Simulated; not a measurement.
```yaml
crystal:
  periodic: [false, false, false]
  atoms:
    - {symbol: C, position_ang: [-2.130356, 0.406548, -0.189896]}
    - {symbol: O, position_ang: [-0.852204, -0.175968, -0.233083]}
    - {symbol: W, position_ang: [0.932358, 0.303774, 0.030586]}
    - {symbol: N, position_ang: [2.025540, -1.292012, 0.216831]}
    - {symbol: O, position_ang: [1.495030, 1.201976, -1.311662]}
    - {symbol: O, position_ang: [1.058485, 1.241652, 1.454279]}
    - {symbol: H, position_ang: [-2.278208, 1.059125, -1.054799]}
    - {symbol: H, position_ang: [-2.259201, 0.988768, 0.726990]}
    - {symbol: H, position_ang: [-2.876262, -0.390752, -0.214923]}
    - {symbol: H, position_ang: [2.585221, -1.668290, -0.533395]}
    - {symbol: H, position_ang: [2.299589, -1.674800, 1.109081]}
basis:
  gaussian: {orbitals: ANO-RCC-VTZP}
hamiltonian: {xc: {name: PBE1PBE}}
```

```sh
$ dft run in.yaml --threads 2 --pin off --events-out ev --progress --plain --max-ram 31744MiB --backend cuda --devices 0, --max-vram 18GiB
```

Q: How does the program answer? (Best estimate.)

A: Computed: The input was rejected before any iteration.
```
Error: YAML parse error: error: line 17 column 19: hamiltonian.xc: no functional is named "PBE1PBE"; the names, which are not case-sensitive, are SVWN5, SPW92, PBE, PBE0, PBEsol, revPBE, revPBE0, RPBE, rPW86-PBE, HSE06, wPBEh, LC-wPBE, HISS, HF, BLYP, B3LYP, B3LYP5, BHLYP, CAM-B3LYP, r2SCAN, r2SCANh, r2SCAN0, r2SCAN50, B97, wB97, wB97X, wB97X-V, B97M-V, wB97M-V, B2PLYP, B2GP-PLYP, PBE0-DH, PBE-QIDH
15 | basis:
16 |   gaussian: {orbitals: ANO-RCC-VTZP}
17 | hamiltonian: {xc: {name: PBE1PBE}}
```

HSE06 is defined as in plane-wave codes.
